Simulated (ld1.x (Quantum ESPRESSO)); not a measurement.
## Configuration tests for americium (TM)

ld1.x (Quantum ESPRESSO) 7.5 input, shortened:

```
&input
   title='Am', zed=95., rel=1, dft='PBE', iswitch=3,
   config='[Rn] 5f7 6d0 7s1.75 7p0.25'
 /
 &inputp
   pseudotype=2, tm=.true., lloc=0,
   nlcc=.false.
 /
4
6P  2  1   6.00   0.00  2.00  2.00  0.0
6D  3  2   0.00   0.00  4.00  4.00  0.0
5F  4  3   7.00   0.00  1.40  1.40  0.0
6S  1  0   2.00   0.00  1.30  1.30  0.0
 &test
   configts(1)='5f7 6s2 6p6 6d0 7s1.75 7p0.25'
 /
```

Occupied shells without a wave of their own: 7p, 7s. They enter only through the test configuration that unscreens the potential.

Energies are relative to the spin-unpolarised reference configuration 5f7 6s2 6p6 6d0 7s1.75 7p0.25; without spin polarisation the order of configurations can differ from experiment. The frozen-core shift is the all-electron ΔE with the core orbitals held at their reference shape minus the fully relaxed ΔE.

Task: Give the all-electron excitation energy and the error of the potential for: 5f7 6s2 6p6 6d0 7s2 7p0; 5f7 6s2 6p6 6d0 7s1 7p0; 5f7 6s2 6p6 6d0 7s0 7p0; 5f6 6s2 6p6 6d1 7s1 7p0; 5f6 6s2 6p6 6d0 7s0 7p0; 5f7 6s2 6p6 6d1 7s0 7p0; 5f6 6s2 6p6 6d0 7s2 7p0.

Result:

```json
{"valence configuration": "5f7 6s2 6p6 6d0 7s2 7p0", "charge": "0", "ΔE all-electron (eV)": "-0.741", "error AE − PS (meV)": "+14", "frozen-core shift (meV)": "-0.8"}
{"valence configuration": "5f7 6s2 6p6 6d0 7s1 7p0", "charge": "+1", "ΔE all-electron (eV)": "5.651", "error AE − PS (meV)": "-72", "frozen-core shift (meV)": "+5.3"}
{"valence configuration": "5f7 6s2 6p6 6d0 7s0 7p0", "charge": "+2", "ΔE all-electron (eV)": "17.527", "error AE − PS (meV)": "-212", "frozen-core shift (meV)": "+14"}
{"valence configuration": "5f6 6s2 6p6 6d1 7s1 7p0", "charge": "+1", "ΔE all-electron (eV)": "8.940", "error AE − PS (meV)": "-103", "frozen-core shift (meV)": "-22"}
{"valence configuration": "5f6 6s2 6p6 6d0 7s0 7p0", "charge": "+3", "ΔE all-electron (eV)": "40.219", "error AE − PS (meV)": "-293", "frozen-core shift (meV)": "-13"}
{"valence configuration": "5f7 6s2 6p6 6d1 7s0 7p0", "charge": "+1", "ΔE all-electron (eV)": "8.031", "error AE − PS (meV)": "-147", "frozen-core shift (meV)": "+7.2"}
{"valence configuration": "5f6 6s2 6p6 6d0 7s2 7p0", "charge": "+1", "ΔE all-electron (eV)": "7.182", "error AE − PS (meV)": "+65", "frozen-core shift (meV)": "-29"}
```

Levels in the configuration 5f7 6s2 6p6 6d0 7s0 7p0:

```json
{"level": "5f", "all-electron (eV)": "-16.054", "pseudo (eV)": "-16.156"}
{"level": "6s", "all-electron (eV)": "-64.493", "pseudo (eV)": "-64.598"}
{"level": "6p", "all-electron (eV)": "-36.475", "pseudo (eV)": "-36.571"}
```

The 7p, 7s levels have no wave, so the channel is fitted at the deeper level alone: the likely source of the large errors. A variational frozen-core shift is positive and of second order in the change. This column holds negative values, so the frozen-core run of ld1.x carries numerical noise or an error of first order here, and the column gives no more than the rough size of the effect.

Cost: the run behind this took 3.9 s on one thread (processor not recorded).
